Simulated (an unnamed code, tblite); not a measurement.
Two members of one family (Series Nb(NEt)X3), computed with the unnamed code in the gas phase; def2 core potentials for Nb, no spin–orbit coupling. The two geometries come from different levels. Binding counts from free atoms in the multiplicity of their measured ground term, without zero-point energy. Singlets are spin-restricted. A dash marks a value that wasn't run or was left out as unsound. The structures are stationary points that may keep the symmetry of their start. Remarks come from the PBE and PBE0 runs and from stability tests at other levels; not every state was tested. HOMO above LUMO (over both spins in singlets and doublets, within one spin in higher multiplets; at PBE or PBE0), or a gap under 0.15 eV within one spin, warns that the state may not be the lowest or that an electron is smeared out.

First: Nb(NEt)Cl3 (singlet, charge 0, B3LYP-D4/def2-SVP geometry).

```xyz
12

Nb   -0.7043    0.6960   -1.9154
N    -0.5122    0.2704   -0.2470
C    -0.2989   -0.1011    1.1187
C     1.0765   -0.7363    1.3348
H    -0.4115    0.7994    1.7488
H    -1.0997   -0.8014    1.4198
H     1.2062   -1.0101    2.3935
H     1.1849   -1.6459    0.7247
H     1.8775   -0.0353    1.0559
Cl   -2.7948    1.6700   -2.1115
Cl   -0.5319   -1.2769   -3.1121
Cl    1.0080    2.1714   -2.4103
```

```csv
level,HOMO (eV),LUMO (eV),gap (eV),vertical IE (eV),binding per atom (eV)
PBE-D4/def2-TZVP,-6.89,-3.41,3.48,9.45,4.24
r2SCAN-D4/def2-TZVP,-7.19,-3.37,3.81,9.61,4.12
PBE0-D4/def2-SVP,-8.18,-2.59,5.59,–,4.15
PBE0-D4/def2-TZVP,-8.21,-2.69,5.52,9.83,4.10
ωB97M-V/def2-TZVP,-10.41,-0.66,9.76,–,4.09
```

Metal–donor distances: 1 × N 1.73 Å, 3 × Cl 2.31 Å. The relaxed triplet lies at 2.77 eV (PBE0-D4/def2-TZVP) to 2.96 eV (PBE-D4/def2-TZVP) from the singlet. Remarks: gap within one spin near zero at PBE or PBE0 (+1 doublet).

Second: Nb(NEt)(OMe)3 (singlet, charge 0, r2SCAN-D4/def2-SVP geometry).

Cartesian coordinates in Å:
```
Nb -0.261 0.856 0.582
N 0.462 -0.625 -0.061
C 1.009 -1.818 -0.620
C 0.378 -2.183 -1.962
H 2.104 -1.703 -0.751
H 0.878 -2.659 0.090
H 0.818 -3.109 -2.368
H -0.706 -2.334 -1.849
H 0.534 -1.376 -2.696
O -0.434 2.099 -0.853
C -0.232 2.296 -2.221
H -1.200 2.318 -2.755
H 0.387 1.492 -2.662
H 0.276 3.260 -2.398
O 0.892 1.530 1.943
C 2.082 1.292 2.633
H 2.582 0.371 2.280
H 1.884 1.186 3.715
H 2.780 2.138 2.498
O -1.971 0.405 1.294
C -2.873 -0.642 1.495
H -2.483 -1.598 1.098
H -3.832 -0.424 0.993
H -3.076 -0.772 2.574
```

Task: What does the change do? Estimate second minus first.

Result: 
```tsv
level	Δ HOMO (eV)	Δ LUMO (eV)	Δ gap (eV)	Δ vertical IE (eV)	Δ binding per atom (eV)
PBE-D4/def2-TZVP	1.16	2.61	1.46	-1.12	0.09
r2SCAN-D4/def2-TZVP	1.21	2.72	1.51	-1.16	0.10
PBE0-D4/def2-SVP	1.22	2.74	1.52	–	0.11
PBE0-D4/def2-TZVP	1.18	2.69	1.51	-1.20	0.11
ωB97M-V/def2-TZVP	1.12	1.95	0.83	–	0.12
```

Metal–donor distances: 1 × N 1.77 Å, 3 × O 1.91 Å. The relaxed triplet lies at 2.66 eV (r2SCAN0-D4/def2-TZVP) to 3.23 eV (B2PLYP/def2-TZVP) from the singlet. Remarks: gap within one spin near zero at PBE or PBE0 (+1 doublet).

Time and hardware: 59 timed runs behind this (inputs of 12 to 24 atoms) took up to 93 s of wall time each (median 4.7 s), on 1 to 4 threads of AMD EPYC 7R13 or Arm Neoverse V2, plus one NVIDIA H100 GPU for 28 of the runs. For example: PBE0-D4/def2-SVP single point in the unnamed code (2 runs, 12 to 24 atoms), 2.2 to 2.6 s each on 2 to 4 threads, plus one NVIDIA H100 GPU for one of the runs; PBE0-D4/def2-TZVP single point in the unnamed code (7 runs, 12 to 24 atoms), 4 to 36 s each on 2 to 4 threads, plus one NVIDIA H100 GPU for 4 of the runs; wB97M-V/def2-TZVP single point in the unnamed code (6 runs, 12 to 24 atoms), 5.5 to 93 s each on 2 to 4 threads, plus one NVIDIA H100 GPU for 4 of the runs; r2SCAN-D4/def2-SVP relaxation in the unnamed code (24 atoms), 72 s on one NVIDIA H100 GPU, with 2 threads. The times give a sense of scale, and aren't a controlled comparison. The hosts and some GPUs were shared with other jobs. The unnamed code was a development build.
